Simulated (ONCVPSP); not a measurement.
## Cutoff test, berkelium, ONCV

```json
{
 "Element": "Bk (Z = 97)",
 "Generator": "ONCVPSP 4.0.1",
 "Type": "optimised norm-conserving Vanderbilt (ONCV)",
 "Functional": "PBE",
 "Relativity": "scalar-relativistic",
 "Frozen core": "[Xe] 4f14 5d10",
 "Valence charge": "19",
 "Reference configuration": "5f8 6s2 6p6 (charge +3)",
 "Partial waves": "6s: rc 1.50 bohr, ncon 4, nbas 9, qcut 5.3 1/bohr, 2 projectors, debl 1.3 Ha; 6p: rc 1.95 bohr, ncon 3, nbas 8, qcut 7 1/bohr, 2 projectors, debl 1.4 Ha; d scattering state at 0.04 Ha: rc 1.90 bohr, ncon 4, nbas 7, qcut 5.1 1/bohr, 2 projectors, debl 3 Ha; 5f: rc 1.70 bohr, ncon 3, nbas 6, qcut 9.5 1/bohr, 2 projectors, debl 1.5 Ha",
 "Local potential": "polynomial inside 0.95 bohr (lpopt 5, dvloc0 0 Ha)",
 "Core correction": "none"
}
```

In the s channel the program set the typed energies aside and used -3.030, 0.250 Ha. In the p channel the program set the typed energies aside and used -1.858, 0.250 Ha. In the d channel the program set the typed energies aside and used 0.050, 3.050 Ha.

Question: For each optimised wave give the share of its norm inside rc, the residual kinetic energy above qcut (Ha) and the cutoffs (Ha) for errors of 10, 1, 0.1 and 0.01 mHa per electron.

Answer:

```tsv
wave	norm inside rc	residual KE	10 mHa	1 mHa	0.1 mHa	0.01 mHa
6s	0.707	4.0e-03	12.4	39.5	101.2	123.1
s projector 2	0.028	1.3e-03	10.6	14.6	37.9	76.0
6p	0.756	7.0e-07	12.1	16.3	19.4	21.9
p projector 2	0.048	6.0e-07	9.7	15.3	18.9	21.6
d projector 1	0.114	2.6e-04	4.8	8.6	21.4	43.8
d projector 2	0.049	1.2e-03	7.5	13.4	27.9	61.9
5f	0.866	1.6e-05	32.7	37.6	41.9	61.6
f projector 2	0.039	6.2e-06	28.4	35.1	40.3	44.4
```

The occupied waves need 39 Ha and 101 Ha for 1 and 0.1 mHa. Note: ghosts flagged at negative energy: s at -483.1 eV, p at -208.3 eV, f at -260.8 eV; GHOST(+) flagged for d at 36.6 eV. A true bound ghost makes a file unfit for plane-wave use. 1 of 4 tests not solved or not reliable.

Cost: the ONCVPSP run behind this took 7.8 s (wall time) on one thread (processor not recorded).
